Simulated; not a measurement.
The numbers below are computed, except where a source is named.
All-electron atom: the rhodium ion Rh+ in [Kr] 4d8.

Level of theory: Dirac Kohn-Sham, BLYP, spin-unpolarised, spherical densities, finite nucleus; open shells are shared between the two j in proportion to 2j + 1; Fermi nuclear charge, rms radius 4.4945 fm (a radial shooting solver on a logarithmic mesh with Libxc functionals).

Energy parts (hartree):
total: -4785.22848
kinetic: 4988.82938
electron-nucleus: -11571.69200
Hartree: 1936.82622
exchange-correlation: -139.19208

Orbitals (lengths in bohr, moments of r in powers of bohr):
| orbital | occ. | eigenvalue (hartree) | <r^4> |
|---|---|---|---|
| 1s1/2 | 2 | -846.6015 | 5.365e-06 |
| 2s1/2 | 2 | -122.9473 | 0.0009677 |
| 2p1/2 | 2 | -113.8698 | 0.0006348 |
| 2p3/2 | 4 | -108.5522 | 0.0007230 |
| 3s1/2 | 2 | -22.19080 | 0.04702 |
| 3p1/2 | 2 | -18.63760 | 0.04732 |
| 3p3/2 | 4 | -17.72300 | 0.05259 |
| 3d3/2 | 4 | -11.42705 | 0.05006 |
| 3d5/2 | 6 | -11.24666 | 0.05178 |
| 4s1/2 | 2 | -3.31126 | 1.799 |
| 4p1/2 | 2 | -2.23244 | 2.657 |
| 4p3/2 | 4 | -2.08852 | 2.999 |
| 4d3/2 | 3.2 | -0.50609 | 17.93 |
| 4d5/2 | 4.8 | -0.49132 | 19.15 |

The highest occupied level is 4d5/2 at -13.369 eV. For comparison, the ionisation energy in NIST's Atomic Spectra Database is 18.080 eV (semi-empirical). In exact Kohn-Sham theory the highest level is minus the ionisation energy, but local and semilocal functionals leave it too shallow, through self-interaction and a potential that decays too fast; potentials with the right tail come closer.

Beside tabulated values, note that spin-unpolarised runs miss the spin-polarisation part of the exchange energy of open shells.

Run time: the run behind this took 0.12 s on one thread (processor not recorded).
